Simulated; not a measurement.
The radium ion Ra+, [Rn] 7s1. Method: non-relativistic Kohn-Sham, r2SCAN, spin-polarised, spherical densities, point nucleus; meta-GGA in the generalised Kohn-Sham scheme; computed with a radial shooting solver on a logarithmic mesh with Libxc functionals. Every spin shell is full or empty, so the densities are truly spherical. Functionals are evaluated on that one density, not self-consistently. Rank these orbital-free kinetic functionals by their error against the exact value of the orbitals, and give that value: Thomas-Fermi, von Weizsacker, TF + vW, TF + vW/9, TF + vW/5, APBEK, Pearson, DePristo-Kress.

Answer. Exact: 23093.8 hartree. From best to worst, with 100 (|E| - |E exact|)/|E exact| (equal figures are ties): APBEK +0.07, DePristo-Kress -0.18, TF + vW/9 -0.65, Pearson -0.79, TF + vW/5 +2.40, Thomas-Fermi -4.46, TF + vW +29.84, von Weizsacker -65.71.

Timing: the calculation behind this took 0.45 s of wall time on one thread (processor not recorded).
